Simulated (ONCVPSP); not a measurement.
How hard is this Al (Z = 13) ONCV potential?

* Element: aluminium (Al)
* Generator: ONCVPSP 4.0.1
* Type: optimised norm-conserving Vanderbilt (ONCV)
* Functional: PBE
* Relativity: scalar-relativistic
* Frozen core: [Ne]
* Valence charge: 3
* Reference configuration: 3s2 3p1
* Partial waves: 3s: rc 1.70 bohr, ncon 4, nbas 8, qcut 3 1/bohr, local; 3p: rc 2.65 bohr, ncon 3, nbas 8, qcut 3 1/bohr, 2 projectors, debl 1.3 Ha; d scattering state at 0.13 Ha: rc 2.45 bohr, ncon 3, nbas 7, qcut 3.6 1/bohr, 3 projectors, debl 1.3 Ha
* Local potential: the s channel
* Core correction: none

Problem. For each optimised wave give the share of its norm inside rc, the residual kinetic energy above qcut (Ha) and the cutoffs (Ha) for errors of 10, 1, 0.1 and 0.01 mHa per electron.

Solution.

| wave | norm inside rc | residual KE | 10 mHa | 1 mHa | 0.1 mHa | 0.01 mHa |
| --- | --- | --- | --- | --- | --- | --- |
| 3s | 0.197 | 2.9e-03 | 3.2 | 5.9 | 24.9 | 51.0 |
| 3p | 0.345 | 6.6e-06 | 1.3 | 2.0 | 2.7 | 4.0 |
| p projector 2 | 0.167 | 9.1e-05 | 2.5 | 3.0 | 4.5 | 19.3 |
| d projector 1 | 0.116 | 1.1e-04 | 2.2 | 4.6 | 6.9 | 28.6 |
| d projector 2 | 0.201 | 1.2e-02 | 6.7 | 14.2 | 37.9 | 53.2 |
| d projector 3 | 0.187 | 7.4e-02 | 9.1 | 17.8 | 53.2 | 90.5 |

The occupied waves need 5.9 Ha and 25 Ha for 1 and 0.1 mHa. The cutoffs count occupied waves only; projector 3 of the d channel, the hardest unoccupied one, needs 18 Ha at the loose tolerance.

The ONCVPSP run behind this took 2.5 s of wall time on one thread (processor not recorded).
